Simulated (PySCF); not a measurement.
Telling isomers of C5H8N2O apart by NMR

All values are calculated (PySCF 2.14): PBE0/pcSseg-1 with gauge-including orbitals, GFN2-xTB geometry. Non-relativistic, rapidly exchanging positions averaged, in vacuum, single conformer.

References, each an isolated molecule treated in the same way: $^{1}$H, $^{13}$C vs TMS. Where no couplings were computed, multiplicities follow the n + 1 count of equivalent neighbours, and m marks all less simple cases (inequivalent or close neighbours, rings, F or P nearby). Acid and N–H amide carbonyl carbons lie up to 10 ppm further downfield in solution (hydrogen bonding). Shifts are as computed. Against solution values, carbons near 30 ppm lie about +3 ppm off and those near 130 ppm about +5 ppm (rms about the fit 2.1 ppm; single classes can miss by 10 ppm). Of 1328 compounds with measured shifts, 309 miss one by over three times the rms of a fit or turn the order of signals round; such compounds aren't used in these exercises. Signals without a measured value on file couldn't be tested in this way; 1H shifts scatter by 0.2 ppm about their fit, and single ones miss by 0.5 ppm. Groups on amide-type nitrogens are kept apart (slow C–N rotation). OH and NH positions are gas-phase values without hydrogen bonding to other molecules.

(1) Tabulate the signals of `C=C/N=C/CC(N)=O`, `COc1cncn1C`, `COCc1c[nH]cn1`, `CNC(=O)[C@H](C)C#N` and their relative energies.

(2) What is the quickest way to tell C=C/N=C/CC(N)=O from CNC(=O)[C@H](C)C#N?

(3) What is the quickest way to tell C=C/N=C/CC(N)=O from COCc1c[nH]cn1?

(4) What is the quickest way to tell COCc1c[nH]cn1 from CNC(=O)[C@H](C)C#N?

## Answers

(1) 
```json
{"SMILES": "C=C/N=C/CC(N)=O", "carbon types": "1×C 2×CH 2×CH2", "δC": "169.4, 167.8, 152.6, 125.0, 45.7", "δH": "8.70 (br, 1H), 8.15 (t, 1H), 7.08 (m, 1H), 5.93 (m, 1H), 5.48 (m, 1H), 4.41 (br, 1H), 3.24 (d, 2H)", "E rel. (kcal/mol)": "12.9"}
{"SMILES": "COc1cncn1C", "carbon types": "1×C 2×CH 2×CH3", "δC": "154.8, 133.0, 108.2, 58.1, 30.1", "δH": "6.87 (m, 1H), 6.33 (m, 1H), 3.98 (s, 3H), 3.51 (s, 3H)", "E rel. (kcal/mol)": "15.3"}
{"SMILES": "COCc1c[nH]cn1", "carbon types": "1×C 2×CH 1×CH2 1×CH3", "δC": "147.2, 134.8, 119.3, 72.5, 58.0", "δH": "8.57 (br s, 1H), 7.30 (m, 1H), 7.12 (m, 1H), 4.71 (s, 2H), 3.25 (s, 3H)", "E rel. (kcal/mol)": "13.3"}
{"SMILES": "CNC(=O)[C@H](C)C#N", "carbon types": "2×C 1×CH 2×CH3", "δC": "168.3, 125.9, 34.6, 27.2, 21.7", "δH": "5.43 (br, 1H), 3.16 (d, 3H), 3.04 (q, 1H), 1.56 (d, 3H)", "E rel. (kcal/mol)": "0.0"}
```

Energies are electronic energies at PBE0/pcSseg-1 on these geometries, without zero-point or thermal terms, each for the one conformer computed, which needn't be the lowest.

(2) Both give the same number of carbon signals, but DEPT or the intensities differ. The first has a C=N carbon (CH) at 169.4 ppm, the second an sp3 CH α to a carbonyl at 34.6 ppm. Their most deshielded carbons lie at 169.4 and 168.3 ppm. In the proton spectra the most deshielded non-exchanging signals are 8.15 (t, 1H) and 3.16 (d, 3H).

(3) Both give the same number of carbon signals, but DEPT or the intensities differ. The first has a terminal =CH2 carbon at 125.0 ppm, the second a methyl carbon bonded to O (CH3) at 58.0 ppm. Their most deshielded carbons lie at 169.4 and 147.2 ppm. In the proton spectra the most deshielded non-exchanging signals are 8.15 (t, 1H) and 7.30 (m, 1H).

(4) Both give the same number of carbon signals, but DEPT or the intensities differ. The first has an aromatic CH between two ring heteroatoms at 134.8 ppm, the second an sp3 CH α to a carbonyl at 34.6 ppm. Their most deshielded carbons lie at 147.2 and 168.3 ppm. In the proton spectra the most deshielded non-exchanging signals are 7.30 (m, 1H) and 3.16 (d, 3H).

Time and hardware: 4 timed runs behind this (PBE0/pcSseg-1 NMR shielding; inputs of 16 atoms) took 22 to 35 s of wall time each, on one thread of various AMD EPYC, Arm Neoverse and Intel Xeon processors. The hosts were shared with other jobs, which can slow a run.
